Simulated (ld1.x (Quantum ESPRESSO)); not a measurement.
**niobium: TM pseudisation with LDA (PZ), fully relativistic reference atom.**

| Quantity | Value |
| --- | --- |
| Element | Nb |
| Generator | ld1.x (Quantum ESPRESSO) 7.5 |
| Type | norm-conserving Troullier–Martins (Kleinman–Bylander form) |
| Functional | LDA (PZ) |
| Relativity | fully relativistic |
| Frozen core | [Ar] 3d10 |
| Valence charge | 13 |
| Reference configuration | 4s2 4p6 4d4 5s1 5p0 |
| Partial waves | 4s (bound): rc 1.95 bohr; 4d (bound): rc 1.65 bohr; 4p (bound): rc 1.90 bohr |
| Local potential | the p channel |
| Core correction | none |

Open shells are filled in proportion to 2j + 1 (rel_dist='average').

Occupied shells without a wave of their own: 5s. They enter only through the test configuration that unscreens the potential.

All-electron outer shells of the reference configuration (LDA (PZ), scalar-relativistic, ld1.x):

| shell | level (eV) | outermost node (bohr) | outermost maximum (bohr) |
| --- | --- | --- | --- |
| 3p | -346.48 | 0.17 | 0.39 |
| 3d | -196.60 | – | 0.33 |
| 4s | -58.46 | 0.53 | 1.02 |
| 4p | -34.61 | 0.54 | 1.12 |
| 5s | -4.20 | 1.40 | 3.04 |
| 4d | -3.21 | 0.55 | 1.51 |
| 5p | -1.22 | 1.62 | 4.21 |

(1) Tests: 4s2 4p6 4d4 5s0 5p0; 4s2 4p6 4d3 5s0 5p0; 4s2 4p6 4d2 5s0 5p0; 4s2 4p6 4d3 5s1 5p0; 4s1 4p6 4d4 5s1 5p0; 4s2 4p6 4d4.5 5s0.5 5p0; 4s2 4p6 4d3 5s1 5p1. Which has the largest error in its energy relative to the reference configuration, and how large is it?

A Bessel basis up to 400 Ry misses an occupied level by 2.31 Ry, so cutoffs and ghosts were not judged. The potential misses its own reference levels by up to 1.4 eV, so it is not fit for use.

Answers

(1) 4s2 4p6 4d2 5s0 5p0, with -1423 meV (all-electron minus pseudo) on +46.12 eV.

Timing: the calculation behind this took 2.1 s on one thread (processor not recorded).
